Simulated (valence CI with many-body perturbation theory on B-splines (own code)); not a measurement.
Results of a calculation; reference values are marked as such.
Level structure of Md68+

Level of theory: valence CI with perturbative core correlation (CI+MBPT): five valence electrons over a frozen Dirac-Fock core [Ar] 3d10, a basis of 11 s, 11 p, 10 d, 8 f, 5 g, 2 h functions for each j, with the one-electron correlation potential Σ1 (screened to all orders), the two-electron term Σ2, the three-electron term Σ3, Breit, model QED; selected single and double excitations, second order for the rest, scaled by the run's own slope (own B-spline code, finite nucleus).

The last digits are not significant, and no measured levels were compared; by estimate large intervals hold to a few tenths of a per cent, small ones and those within an open d or f shell to about a per cent. Among the levels kept, up to 2100 cm⁻¹ of a level comes from second order outside the variational space, and about a tenth of that is noise between levels of different J, which matters for small intervals.

Levels 1 to 45 of 170, with energies above the lowest level, (4s^2 4p1/2^2 4p3/2) J=3/2. "Leading %" is the weight of the configuration and term that name the level; weights of strongly mixed levels are sums over their largest components and can fall short. In the jj column 3d3/2^4 stands for four electrons in 3d with j = 3/2.

```
No.  Configuration  Term    J  E (eV)  Leading %     Second component      g                      Leading jj
  1        4s2 4p3   2P°  3/2     0.0         49     27 % 4s2 4p3 2D°  1.332      4s^2 4p1/2^2 4p3/2 (100 %)
  2     4s2 4p2 4d    2D  3/2   254.7         43   32 % 4s2 4p2 4d 4F  0.783      4s^2 4p1/2^2 4d3/2 (100 %)
  3     4s2 4p2 4d    2D  5/2   368.3         36   19 % 4s2 4p2 4d 4D  1.193       4s^2 4p1/2^2 4d5/2 (99 %)
  4        4s2 4p3   4S°  3/2   510.1         55     44 % 4s2 4p3 2D°  1.457      4s^2 4p1/2 4p3/2^2 (100 %)
  5        4s2 4p3   2D°  5/2   518.0         99                       1.188       4s^2 4p1/2 4p3/2^2 (99 %)
  6        4s2 4p3   2P°  1/2   528.9         99                       0.649       4s^2 4p1/2 4p3/2^2 (99 %)
  7     4s2 4p2 4f   2F°  5/2   644.2         41  30 % 4s2 4p2 4f 4G°  0.845       4s^2 4p1/2^2 4f5/2 (99 %)
  8     4s2 4p2 4f   2F°  7/2   679.6         37  17 % 4s2 4p2 4f 4F°  1.135       4s^2 4p1/2^2 4f7/2 (99 %)
  9         4s 4p4    4P  5/2   688.3         67       30 % 4s 4p4 2D  1.459       4s 4p1/2^2 4p3/2^2 (97 %)
 10         4s 4p4    2S  1/2   712.3         62       23 % 4s 4p4 4P  2.017       4s 4p1/2^2 4p3/2^2 (94 %)
 11         4s 4p4    2P  3/2   714.1         46       31 % 4s 4p4 2D  1.177       4s 4p1/2^2 4p3/2^2 (89 %)
 12     4s2 4p2 4d    4F  5/2   762.9         46   44 % 4s2 4p2 4d 2F  0.959   4s^2 4p1/2 4p3/2 4d3/2 (99 %)
 13     4s2 4p2 4d    4F  3/2   764.4         40   26 % 4s2 4p2 4d 4D  0.890   4s^2 4p1/2 4p3/2 4d3/2 (98 %)
 14     4s2 4p2 4d    4D  1/2   764.4         80   13 % 4s2 4p2 4d 2P  0.191   4s^2 4p1/2 4p3/2 4d3/2 (99 %)
 15     4s2 4p2 4d    2G  7/2   771.5         56   25 % 4s2 4p2 4d 2F  1.012   4s^2 4p1/2 4p3/2 4d3/2 (99 %)
 16     4s2 4p2 4d    2D  5/2   794.7         38   24 % 4s2 4p2 4d 2F  1.142   4s^2 4p1/2 4p3/2 4d3/2 (97 %)
 17     4s2 4p2 4d    2D  3/2   798.6         35   26 % 4s2 4p2 4d 2P  1.188   4s^2 4p1/2 4p3/2 4d3/2 (91 %)
 18     4s2 4p2 4d    2P  1/2   799.6         39   33 % 4s2 4p2 4d 4P  1.677   4s^2 4p1/2 4p3/2 4d3/2 (95 %)
 19     4s2 4p2 4d    4D  7/2   864.3         48   36 % 4s2 4p2 4d 4F  1.305  4s^2 4p1/2 4p3/2 4d5/2 (100 %)
 20     4s2 4p2 4d    2G  9/2   873.6         65   35 % 4s2 4p2 4d 4F  1.178  4s^2 4p1/2 4p3/2 4d5/2 (100 %)
 21     4s2 4p2 4d    2P  3/2   875.5         47   23 % 4s2 4p2 4d 4P  1.324   4s^2 4p1/2 4p3/2 4d5/2 (99 %)
 22     4s2 4p2 4d    2F  5/2   878.5         38   26 % 4s2 4p2 4d 2D  1.107   4s^2 4p1/2 4p3/2 4d5/2 (99 %)
 23     4s2 4p2 4d    4P  5/2   892.7         41   37 % 4s2 4p2 4d 2D  1.292   4s^2 4p1/2 4p3/2 4d5/2 (98 %)
 24     4s2 4p2 4d    2F  7/2   895.4         67   17 % 4s2 4p2 4d 4F  1.134   4s^2 4p1/2 4p3/2 4d5/2 (98 %)
 25     4s2 4p2 4d    2D  3/2   899.5         60   22 % 4s2 4p2 4d 2P  0.936   4s^2 4p1/2 4p3/2 4d5/2 (99 %)
 26     4s2 4p2 4d    2P  1/2   901.4         55   38 % 4s2 4p2 4d 2S  1.215   4s^2 4p1/2 4p3/2 4d5/2 (98 %)
 27      4s 4p3 4d   4D°  5/2   939.9         29   17 % 4s 4p3 4d 6D°  1.242   4s 4p1/2^2 4p3/2 4d3/2 (98 %)
 28      4s 4p3 4d   4D°  3/2   940.8         29   20 % 4s 4p3 4d 6D°  1.248   4s 4p1/2^2 4p3/2 4d3/2 (98 %)
 29      4s 4p3 4d   4P°  1/2   941.4         48   25 % 4s 4p3 4d 6D°  2.297   4s 4p1/2^2 4p3/2 4d3/2 (98 %)
 30      4s 4p3 4d   2F°  7/2   948.5         25   22 % 4s 4p3 4d 4F°  1.220   4s 4p1/2^2 4p3/2 4d3/2 (97 %)
 31      4s 4p3 4d   2D°  3/2   962.9         33   14 % 4s 4p3 4d 4D°  1.004   4s 4p1/2^2 4p3/2 4d3/2 (92 %)
 32      4s 4p3 4d   2F°  5/2   970.4         35   21 % 4s 4p3 4d 4G°  0.924   4s 4p1/2^2 4p3/2 4d3/2 (95 %)
 33      4s 4p3 4d   4D°  1/2   971.4         45   29 % 4s 4p3 4d 2P°  0.542   4s 4p1/2^2 4p3/2 4d3/2 (95 %)
 34     4s2 4p 4d2   4G°  5/2  1023.9         48  35 % 4s2 4p 4d2 2F°  0.758       4s^2 4p1/2 4d3/2^2 (95 %)
 35      4s 4p3 4d   4F°  9/2  1039.4         51   25 % 4s 4p3 4d 6D°  1.332   4s 4p1/2^2 4p3/2 4d5/2 (98 %)
 36        4s2 4p3   2P°  3/2  1040.3         50     28 % 4s2 4p3 2D°  1.314             4s^2 4p3/2^3 (98 %)
 37     4s2 4p 4d2   2P°  1/2  1052.7         46  35 % 4s2 4p 4d2 4D°  0.643       4s^2 4p1/2 4d3/2^2 (95 %)
 38      4s 4p3 4d   4D°  5/2  1054.3         29   20 % 4s 4p3 4d 4P°  1.365   4s 4p1/2^2 4p3/2 4d5/2 (98 %)
 39     4s2 4p 4d2   2D°  3/2  1059.0         35  25 % 4s2 4p 4d2 4F°  0.847       4s^2 4p1/2 4d3/2^2 (82 %)
 40      4s 4p3 4d   4D°  7/2  1061.7         31   22 % 4s 4p3 4d 2F°  1.258   4s 4p1/2^2 4p3/2 4d5/2 (95 %)
 41      4s 4p3 4d   2D°  3/2  1064.8         33   15 % 4s 4p3 4d 4D°  1.070   4s 4p1/2^2 4p3/2 4d5/2 (82 %)
 42      4s 4p3 4d   4D°  7/2  1071.9         32   27 % 4s 4p3 4d 2F°  1.205   4s 4p1/2^2 4p3/2 4d5/2 (93 %)
 43      4s 4p3 4d   2P°  1/2  1080.3         49   30 % 4s 4p3 4d 4D°  0.713   4s 4p1/2^2 4p3/2 4d5/2 (98 %)
 44      4s 4p3 4d   2P°  3/2  1083.8         31   13 % 4s 4p3 4d 2D°  1.329   4s 4p1/2^2 4p3/2 4d5/2 (93 %)
 45      4s 4p3 4d   2D°  5/2  1087.6         34   22 % 4s 4p3 4d 2F°  1.103   4s 4p1/2^2 4p3/2 4d5/2 (92 %)
```

The ionisation energy to 4s2 4p2 3P_0 of the next ion comes out as 4975.8 eV (NIST: 4970 ± 50 eV (theoretical)). All 170 levels together are meant to be complete up to 1547.3 eV.

A run of the calculation behind this took 4.9 min of wall time on one thread of Arm Neoverse V2. The host was shared with other jobs, which can slow a run.
